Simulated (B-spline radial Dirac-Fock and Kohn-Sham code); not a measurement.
Level of theory: relaxed Dirac-Fock hole states (ΔSCF) with Breit and QED corrections and a finite nucleus; a B-spline atomic structure program. The model has no electron correlation.

**Question.** An atom or ion in its tabulated ground configuration has these computed binding energies (the last is its least bound level). Which is it?

| level | binding energy (eV) |
| --- | --- |
| 1s | 29152.4 |
| 2s | 6292.4 |
| 2p1/2 | 6029.7 |
| 2p3/2 | 5831.1 |

**Answer.** Cd³⁸⁺: Z = 48 with 10 electrons, [He] 2s2 2p6. The hydrogen-like estimate √(E/Ry) = 46.3 for the K level lies 1.7 below Z (screening lowers it, relativity raises it); the outermost level, at 5831.1 eV, points to the charge.

**Question.** Identify the element and charge state from the binding energies below (tabulated ground configuration; the least bound level is included).

| level | binding energy (eV) |
| --- | --- |
| 1s | 185315.7 |
| 2p1/2 | 42542.9 |
| 2p3/2 | 33260.8 |
| 3s | 16591.1 |
| 3p1/2 | 16166.0 |
| 3p3/2 | 13717.5 |
| 3d | 12940.9 |

**Answer.** Mt⁸⁷⁺: Z = 109 with 22 electrons, [Ar] 3d4. The hydrogen-like estimate √(E/Ry) = 116.7 for the K level lies 7.7 above Z (screening lowers it, relativity raises it); the outermost level, at 12940.9 eV, points to the charge.

**Question.** An atom or ion in its tabulated ground configuration has these computed binding energies (the last is its least bound level). Which is it?

```tsv
level	binding energy (eV)
1s	122897.7
2s	24204.3
3p1/2	6617.8
3p3/2	5628.8
4p1/2	2405.1
4d3/2	1859.8
4f7/2	1434.8
```

**Answer.** Pu³⁴⁺: Z = 94 with 60 electrons, [Kr] 4d10 4f14. The hydrogen-like estimate √(E/Ry) = 95.0 for the K level lies 1.0 above Z (screening lowers it, relativity raises it); the outermost level, at 1434.8 eV, points to the charge.

**Question.** An atom or ion in its tabulated ground configuration has these computed binding energies (the last is its least bound level). Which is it?

| level | binding energy (eV) |
| --- | --- |
| L2 | 10493.1 |
| L3 | 9388.1 |
| M1 | 2640.6 |
| M2 | 2409.1 |
| M4 | 1782.8 |
| N5 | 337.6 |
| N6,7 | 143.2 |

**Answer.** Lu⁸⁺: Z = 71 with 63 electrons, [Kr] 4d10 4f13 5s2 5p2.
